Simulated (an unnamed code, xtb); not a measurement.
## Relative energy of two isomers of CHBrFSi−

We compare X, `F/[Si-]=C/Br`, a singlet, with Y, `[H]/[C-]=[Si](/F)Br`, a singlet. Both are isolated ions in the gas phase, relaxed with B3LYP-D3(BJ)/def2-SVPD.

Energies in hartree; the thermal terms are from B3LYP-D3(BJ)/def2-SVPD harmonic frequencies (ideal gas, rigid rotor, one conformer each, 298.15 K, 1 atm) and include the zero-point energy:

```
                                X            Y
E, CCSD(T)/def2-SVPD  −2999.475001  −2999.464367
    E, MP2/def2-SVPD  −2999.431699  −2999.425503
  E, MP2/def2-TZVPPD  −3000.147843  −3000.145732
   zero-point energy      0.016893      0.015757
        H(298 K) − E      0.023068      0.022207
        G(298 K) − E     −0.013227     −0.014824
```

Correct the CCSD(T) difference for the basis set by the MP2 change, then work out ΔE, ΔE₀, ΔH and ΔG for X → Y in kcal/mol (1 Eh = 627.51 kcal/mol) and the equilibrium ratio [Y]/[X].

1. Differences Y − X: CCSD(T) +0.010634, MP2 in the small set +0.006196, MP2 in the large set +0.002111 Eh.
2. ΔE = +0.010634 + (+0.002111 − (+0.006196)) = +0.006549 Eh = +4.11 kcal/mol.
3. ΔE₀ = ΔE + ΔZPE = +0.006549 + (−0.001136) Eh = +3.40 kcal/mol.
4. ΔH = ΔE + (−0.000861) Eh = +3.57 kcal/mol.
5. ΔG = ΔE + (−0.001597) Eh = +3.11 kcal/mol, so ΔS = (ΔH − ΔG)/T = +6.5 J/(mol K).
6. kT = 0.9442 mEh, so K = [Y]/[X] = exp(−ΔG/kT) = exp(−5.24) ≈ 0.0053.

Structure X is favoured at this temperature. An error of 1 kcal/mol in ΔG would change K by a factor of 5.4. GFN2-xTB gave ΔE the other sign. Mirror images and further conformers aren't counted.

As drawn, Y has 1 Br–Si in place of 1 C–Br.

Other levels gave ΔE = −15.1 (GFN2-xTB); +34.2 (HF/STO-3G, GFN2-xTB geometries); +3.9 (r2SCAN-D4/def2-SVPD, GFN2-xTB geometries); +8.1 (B3LYP-D3(BJ)/def2-SVPD); +14.3 (HF/def2-SVPD); +3.9 (MP2/def2-SVPD); +6.7 (CCSD(T)/def2-SVPD) kcal/mol. The correlated steps freeze 16 core orbitals; the filled d shell of Br is correlated, in a basis made for valence electrons. Programs: unnamed code, xtb 6.7.1.

Wall time of the runs with 5 atoms in the input: unnamed code (12 runs), 0.14 to 59 s each. They ran on 2 threads of Arm Neoverse V2. The hosts were shared, so the times are rough. The unnamed code was a development build.
